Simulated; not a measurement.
Ca, configuration [Ar] 4s2. Method: non-relativistic Kohn-Sham, exchange-only PBE, spin-polarised, spherical densities, point nucleus; computed with a radial shooting solver on a logarithmic mesh with Libxc functionals.

Radial electron density D(r) = 4 pi r^2 rho(r):

```
   r/bohr * D(r) (the largest magnitude, 24.5, reaches the edge; | marks zero)
 0.003297 |*
 0.004328 | *
 0.005726 |   *
 0.007516 |     *
 0.009866 |         *
  0.01295 |              *
    0.017 |                     *
  0.02249 |                              *
  0.02952 |                                       *
  0.03875 |                                                *
  0.05086 |                                                    *
  0.06676 |                                                 *
  0.08763 |                                           *
   0.1159 |                                     *
   0.1522 |                                        *
   0.1998 |                                                 *
   0.2622 |                                                      *
   0.3442 |                                             *
   0.4554 |                         *
   0.5977 |             *
   0.7845 |              *
     1.03 |                *
    1.352 |            *
    1.788 |     *
    2.347 | *
    3.081 | *
    4.044 |*
    5.309 |*
    7.024 *
     9.22 *
     12.1 *
```

D(r) has 3 maxima, at r = 0.0534, 0.256, 1.01 bohr, and minima at 0.124, 0.663 bohr, inside which lie 2.16, 10.35 electrons.

Time and hardware: the calculation behind this took 0.21 s on one thread (processor not recorded).
